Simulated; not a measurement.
Cl V, configuration [Ne] 3s1.75 3p1.25 (fractional occupations, a model configuration).

Method: scalar-relativistic Kohn-Sham, BLYP, spin-unpolarised, spherical densities, finite nucleus; Fermi nuclear charge, rms radius 3.3654 fm; computed with a radial shooting solver on a logarithmic mesh with Libxc functionals.

Energy parts (eV):
| part | energy |
|---|---|
| total | -12428.662 |
| kinetic | 12487.995 |
| electron-nucleus | -28819.054 |
| Hartree | 4624.089 |
| exchange-correlation | -721.692 |

Orbitals (lengths in bohr, moments of r in powers of bohr):
| orbital | occ. | eigenvalue (eV) | <r^2> |
|---|---|---|---|
| 1s | 2 | -2819.632 | 0.01113 |
| 2s | 2 | -316.5433 | 0.2330 |
| 2p | 6 | -255.9897 | 0.2038 |
| 3s | 1.75 | -73.7995 | 2.082 |
| 3p | 1.25 | -59.5810 | 2.416 |
| 3d | 0 | -39.6279 | 3.129 |
| 4s | 0 | -29.8671 | 9.909 |
| 4p | 0 | -25.4023 | 11.78 |

The highest occupied level is 3p at -59.581 eV. Summed over all electrons, <r^2> = 8.375 bohr^2, which gives a Langevin (diamagnetic) susceptibility term of -6.63 x 10^-6 cm^3/mol.

The calculation behind this took 0.07 s (wall time) on one thread (processor not recorded).
